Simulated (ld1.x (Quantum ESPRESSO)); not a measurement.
# How hard is this molybdenum TM semilocal potential?

| Property | Result |
| --- | --- |
| Element | Mo |
| Generator | ld1.x (Quantum ESPRESSO) 7.5 |
| Type | norm-conserving Troullier–Martins (semilocal form) |
| Functional | PBEsol |
| Relativity | scalar-relativistic |
| Frozen core | [Ar] 3d10 4s2 |
| Valence charge | 12 |
| Reference configuration | 4p6 4d5 5s1 5p0 |
| Partial waves | 4p (bound): rc 1.85 bohr; 4d (bound): rc 1.35 bohr; 5s (bound): rc 2.95 bohr |
| Local potential | the s channel |
| Core correction | none |

The pseudo-atom Hamiltonian at the reference potential is diagonalised in spherical Bessel functions j_l(qr) that vanish at 20 bohr, with q² up to the cutoff. All-electron valence levels (Ry): 4p -2.8264, 5p -0.0743, 4d -0.2770, 5s -0.3027.

Question: How do the lowest levels (Ry) of each channel move with the cutoff, and are there ghosts?

Answer:

| cutoff (Ry) | p #1 | p #2 | p #3 | d #1 | d #2 | s #1 | s #2 | Σ f·Δε (mRy) |
| --- | --- | --- | --- | --- | --- | --- | --- | --- |
| 8 | -2.2132 | -0.0438 | 0.0614 | 0.0099 | 0.0764 | -0.3005 | 0.0087 | 5116.0 |
| 12 | -2.6340 | -0.0630 | 0.0541 | -0.0673 | 0.0634 | -0.3023 | 0.0085 | 2203.1 |
| 18 | -2.8052 | -0.0752 | 0.0505 | -0.1771 | 0.0587 | -0.3026 | 0.0085 | 627.3 |
| 25 | -2.8252 | -0.0780 | 0.0497 | -0.2334 | 0.0574 | -0.3027 | 0.0085 | 225.5 |
| 40 | -2.8260 | -0.0782 | 0.0496 | -0.2733 | 0.0567 | -0.3027 | 0.0085 | 21.2 |
| 50 | -2.8264 | -0.0783 | 0.0496 | -0.2763 | 0.0567 | -0.3027 | 0.0085 | 3.7 |
| 60 | -2.8264 | -0.0783 | 0.0496 | -0.2768 | 0.0567 | -0.3027 | 0.0085 | 0.9 |
| 80 | -2.8264 | -0.0783 | 0.0496 | -0.2770 | 0.0567 | -0.3027 | 0.0085 | 0.1 |
| 400 | -2.8264 | -0.0783 | 0.0496 | -0.2770 | 0.0567 | -0.3027 | 0.0085 | 0.0 |

Result: no extra level below or beside the all-electron valence levels (p, d, s tested); the semilocal form is local in each channel, so this says nothing of the separable form that plane-wave codes build from it; 10 mRy is reached at 50 Ry and 1 mRy at 60 Ry.

Run time: the calculation behind this took 1.8 s (wall time) on one thread (processor not recorded).
